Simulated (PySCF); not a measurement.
## A survey of 29Si NMR shifts

[PySCF 2.14: shielding tensors at PBE0/pcSseg-1 (GIAO); coordinates at the GFN2-xTB level; one conformer; no solvent model; equivalent nuclei averaged; non-relativistic]

Shieldings were converted by a linear fit to measured shifts: 29Si: δ = 279.94 − 0.822σ (rms 8.9 ppm, 72 shifts, 25.8 ppm with the 6 outliers that the fit left out vs TMS, solution or neat liquid). A few per cent of atoms miss by over 2 rms, more outside the fitted compound classes.

Question: Give the 29Si shifts of `C#C[Si@H]([SiH2]C)C1(Cl)CC1`, `F[SiH2]C[Si@H](P)/C=C\[SiH3]`, `C=C(C[SiH3])O[SiH2]O`, `C=C(C[SiH3])[SiH2]OC(C)=S`, `C=CCC1=CC(=O)[SiH2]C1`.

Answer: 
```csv
compound,environment,δ (ppm)
[CH:1]#[C:2][Si@H:3]([SiH2:4][CH3:5])[C:6]1([Cl:7])[CH2:8][CH2:9]1,"Si3: silicon bonded to 2 C, Si, H",-51.3
[CH:1]#[C:2][Si@H:3]([SiH2:4][CH3:5])[C:6]1([Cl:7])[CH2:8][CH2:9]1,"Si4: silicon bonded to C, Si, 2 H",-71.5
[F:1][SiH2:2][CH2:3][Si@H:4]([PH2:5])/[CH:6]=[CH:7]\[SiH3:8],"Si2: silicon bonded to C, F, 2 H",-1.7
[F:1][SiH2:2][CH2:3][Si@H:4]([PH2:5])/[CH:6]=[CH:7]\[SiH3:8],"Si4: silicon bonded to 2 C, P, H",-36.8
[F:1][SiH2:2][CH2:3][Si@H:4]([PH2:5])/[CH:6]=[CH:7]\[SiH3:8],"Si8: silicon bonded to C, 3 H",-77.3
[CH2:1]=[C:2]([CH2:3][SiH3:4])[O:5][SiH2:6][OH:7],"Si6: silicon bonded to 2 O, 2 H",-40.7
[CH2:1]=[C:2]([CH2:3][SiH3:4])[O:5][SiH2:6][OH:7],"Si4: silicon bonded to C, 3 H",-63.1
[CH2:1]=[C:2]([CH2:3][SiH3:4])[SiH2:5][O:6][C:7]([CH3:8])=[S:9],"Si5: silicon bonded to C, O, 2 H",-40.2
[CH2:1]=[C:2]([CH2:3][SiH3:4])[SiH2:5][O:6][C:7]([CH3:8])=[S:9],"Si4: silicon bonded to C, 3 H",-71.8
C=CCC1=CC(=O)[SiH2]C1,"silicon bonded to 2 C, 2 H, in a 5-membered ring",-66.9
```

Question: Order these by 29Si shift, lowest first.
A. C#CC(=O)/C=C/[SiH](C)C
B. C=C(C#C[SiH2]C)C(C)=O
C. C#C[C@@]1([SiH3])C[C@@H]1C(C)=O

Answer: B (-63.9 ppm, silicon bonded to 2 C, 2 H), C (-53.9 ppm, silicon bonded to C, 3 H), A (-22.2 ppm, silicon bonded to 3 C, H).

Timing: 8 timed runs behind this (PBE0/pcSseg-1 NMR shielding; inputs of 17 to 21 atoms) took 31 s to 2.4 min of wall time each (median 73 s), on one thread of various Arm Neoverse and Intel Xeon processors. The hosts were shared with other jobs, which can slow a run.
